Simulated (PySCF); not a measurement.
From one molecule to another.

First species: C6H11F3Ge.
Bonds: F1–C2, C2–F3, C2–F4, C2–Ge5, Ge5–C6, C6–C7, C7–C8, C8–C9, C9–C10, C6–C10. Hydrogens: H11, H12 on Ge5; H13 on C6; H14, H15 on C7; H16, H17 on C8; H18, H19 on C9; H20, H21 on C10.

Second species: Cu(acnac)(PH3), C₅H₁₁CuNOP (singlet state).
Z-matrix (Å and degrees, PBE0-D3(BJ)/def2-SVP geometry), rows numbered from 1:
```
Cu
O   1  1.9787
C   2  1.2640  1  121.87
C   3  1.5100  2  115.22  1  -179.97
C   3  1.4068  2  126.49  1     0.07
C   5  1.4132  3  126.93  2    -0.21
C   6  1.5097  5  117.29  3  -179.49
N   6  1.3175  5  124.79  3     0.31
H   4  1.0977  3  113.37  2   179.61
H   4  1.1013  3  109.02  2   -58.50
H   4  1.1012  3  109.05  2    57.57
H   5  1.0902  3  116.67  2   180.00
H   7  1.0972  6  112.41  5    -2.05
H   7  1.1019  6  110.18  5  -123.05
H   7  1.1020  6  110.08  5   118.76
H   8  1.0165  1  125.65  2   179.63
P   1  2.1572  2  121.71  3  -179.89
H  17  1.4229  1  119.97  2  -120.75
H  17  1.4229  1  120.02  2   120.96
H  17  1.4247  1  122.61  2     0.07
```

Levels: CAM-B3LYP/def2-SVPD for HOMO energy, LUMO energy, HOMO–LUMO gap and static isotropic polarisability; TDDFT CAM-B3LYP/def2-SVPD for lowest singlet excitation; TDA CAM-B3LYP/def2-SVPD for lowest triplet excitation (Tamm–Dancoff). Geometries: PBE0-D3(BJ)/def2-SVP. Each species is one conformer at its optimised geometry, gas phase, non-relativistic unless stated. Electronic properties by PySCF.

```
                                property  column X  column Y
                             HOMO energy  -9.85 eV  -6.82 eV
                             LUMO energy   0.97 eV   0.62 eV
                           HOMO–LUMO gap  10.82 eV   7.44 eV
               lowest singlet excitation   7.96 eV   4.26 eV
lowest triplet excitation (Tamm–Dancoff)   7.53 eV   3.11 eV
         static isotropic polarisability  101.2 au  127.3 au
```

(1) Which column belongs to which species?

(2) How does each property change from the first species to the second?

Results:

(1) Column X is the first species and column Y the second. The first has 21 atoms and 106 electrons, the second 20 and 100.

(2) HOMO energy +3.03 eV; LUMO energy -0.35 eV; HOMO–LUMO gap -3.38 eV; lowest singlet excitation -3.70 eV; lowest triplet excitation (Tamm–Dancoff) -4.42 eV; static isotropic polarisability +26.1 au.

On the first: The polarisability is 14.99 Å³ as a volume (1 au = 0.148185 Å³), or 0.95 au for each of the 106 electrons. The vertical singlet–triplet gap S1 − T1 is 0.43 eV (TDDFT singlet less Tamm–Dancoff triplet; S1: HOMO→LUMO, weight 0.87; T1: HOMO→LUMO, weight 0.41, beside HOMO→LUMO+1, weight 0.35). The calculation is non-relativistic and has no spin–orbit coupling, an omission that weighs most on germanium.

On the second: No computed singlet falls in the visible range (750 to 380 nm, 1.65 to 3.26 eV); S1 lies 1.00 eV above its blue end. The vertical singlet–triplet gap S1 − T1 is 1.15 eV (TDDFT singlet less Tamm–Dancoff triplet; S1: HOMO−1→LUMO, weight 0.91; T1: HOMO→LUMO, weight 0.74).

Of two timed runs behind this (TDDFT CAM-B3LYP/def2-SVPD; inputs of 20 to 21 atoms), the shorter took 67 s of wall time and the longer 14 min, on 1 to 2 threads of AMD EPYC 9R45 or Arm Neoverse V2. The hosts were shared with other jobs.
